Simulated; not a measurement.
Reactions of CH₆B₂, SMILES `BCB`.

Gas-phase electronic energies from the program, PBE0-D4/def2-TZVP geometries. CCSD(T)/CBS adds triple-zeta CCSD(T) − MP2 to the extrapolated MP2 energy (def2 sets, frozen cores). This one scheme is used for every species, atoms too. No spin–orbit coupling; open shells (•) take unrestricted orbitals. Spin–orbit coupling would lower the free atoms: a little for B, C. Bonds to Ge are less sure, by a few kJ/mol each and by 10 to 20 or more in all where they break to atoms, as the def2 sets lack core-valence functions. Scalar relativity is left out up to krypton. Each species was taken in one conformer, which may not be the lowest.

Problem. Order these by ΔE at CCSD(T)/CBS, lowest first. (An estimate is asked.)
A. `BCB` + `S[CH2][GeH3]` → `BS[CH2][GeH3]` + `BC`
B. `BCB` → 2 B• + C• + 6 H•
C. `BCB` + `[OH][Al]([F])[SH]` → `BC[O][Al]([F])[SH]` + BH₃
D. `BCB` + `[F][GeH2][SH]` → `BC[S][GeH2][F]` + BH₃
E. `BCB` + `C=C(O)OC` → `B/C=C(/O)OC` + `BC`
F. `BCB` + `CN[SiH3]` → `BN(C)[SiH3]` + `BC`
G. `BCB` + `N[SiH3]` → `BCN[SiH3]` + BH₃
H. `BCB` + `BNC` → `BCN(B)C` + BH₃

Solution. F (-131.4 kJ/mol), A (-91.0 kJ/mol), E (-10.8 kJ/mol), D (+76.8 kJ/mol), H (+96.8 kJ/mol), G (+108.9 kJ/mol), C (+130.0 kJ/mol), B (+3177.5 kJ/mol).

Largest T1 diagnostic: 0.014, for B•.

Wall-clock times of runs on species here (4 to 14 atoms): PBE0-D4/def2-TZVP relaxation (17 runs), 2 to 78 s each; PBE0-D4/def2-TZVP vibrational analysis (11 runs), 3.5 s to 3.8 min each. They ran on 2 to 4 threads of various Arm Neoverse and Intel Xeon processors (where recorded). Some hosts were shared, and the program was a development build.
